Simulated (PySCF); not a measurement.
Fill in the blanks.

Species: C₅H₅NO₂S.
SMILES: `N#C[C@@H]1CC=CS1(=O)=O`

```csv
property,level,value
point group,PBE0-D3(BJ)/def2-SVP,?
"rotational constants A, B, C",PBE0-D3(BJ)/def2-SVP,"2.064, 1.505, 1.138 GHz"
dipole moment,CAM-B3LYP/def2-SVPD,?
HOMO energy,CAM-B3LYP/def2-SVPD,-10.13 eV
LUMO energy,CAM-B3LYP/def2-SVPD,?
lowest singlet excitation,TDDFT CAM-B3LYP/def2-SVPD,"6.24 eV (199 nm, f = 0.007)"
strongest line among the 6 lowest singlet transitions,TDDFT CAM-B3LYP/def2-SVPD,"S2 at 6.57 eV (189 nm, f = 0.107)"
static isotropic polarisability,CAM-B3LYP/def2-SVPD,83.0 au
electronic spatial extent ⟨r²⟩ about the centre of nuclear charge,CAM-B3LYP/def2-SVPD,1117 bohr²
```

Electronic properties: PySCF, gas phase, density fitting. The structure is a single PBE0-D3(BJ)/def2-SVP conformer in the gas phase; no vibrational or solvent corrections.

(1) What is the LUMO energy?

(2) Give the point group.

(3) Give the dipole moment.

Results:

(1) -0.55 eV.

(2) C1.

(3) 6.06 D.

The dipole equals about 20.2 × 10⁻³⁰ C·m (1 D = 3.33564 × 10⁻³⁰ C·m). The polarisability is 12.29 Å³ as a volume (1 au = 0.148185 Å³), or 1.12 au for each of the 74 electrons. The principal polarisabilities are 71.5, 86.6 and 90.8 au; their mean is the isotropic value.

For the TDDFT job (CAM-B3LYP/def2-SVPD), the run took about 2.3 min of CPU time (one thread, shared machine).
